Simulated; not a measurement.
Reaction (redistribution): `FC(F)(F)C1=CC(C(F)(F)F)=[O+][Zn-]([Cl])[O]1` + `CC(C)[O][Al]([F])[Cl]` → `CC(C)[O][Zn][Cl]` + `FC(F)(F)C1=CC(C(F)(F)F)=[O+][Al-]([F])([Cl])[O]1`

Program: an electronic-structure code. Geometries: PBE0-D4/def2-TZVP. ΔE: electronic, gas phase. CBS: MP2 limit from def2 TZ/QZ plus the TZ coupled-cluster correction, frozen cores. DFT in def2-TZVPP. Scalar relativity is left out up to krypton. Each species was taken in one conformer, which may not be the lowest.

CCSD(T)/CBS gives -5.2 kcal/mol.

Q: Another level gave -1.2 kcal/mol. Which?
A. PBE0-D4/def2-TZVPP
B. PBE-D4/def2-TZVPP
C. B2PLYP/def2-TZVPP
D. HF/def2-TZVPP

A: D. HF/def2-TZVPP -1.2, PBE-D4 -8.7, B2PLYP -6.0, PBE0-D4 -7.1 kcal/mol.

Largest T1 diagnostic among the species: 0.015.

In def2-TZVPP, CCSD(T) changes the Hartree–Fock value by −4.1 kcal/mol (the triples alone add −0.5 kcal/mol) and MP2 by −5.1 kcal/mol. From PBE to PBE0 (25 % exact exchange), in def2-TZVPP and without D4, ΔE moves by +1.5 kcal/mol.

Wall-clock times of runs on species here: PBE0-D4/def2-TZVP vibrational analysis (2 runs), 98 s to 5.4 min each. They ran on one NVIDIA H100 GPU, with 2 to 11 threads of AMD EPYC 7R13. Shared hosts and GPUs; development build.
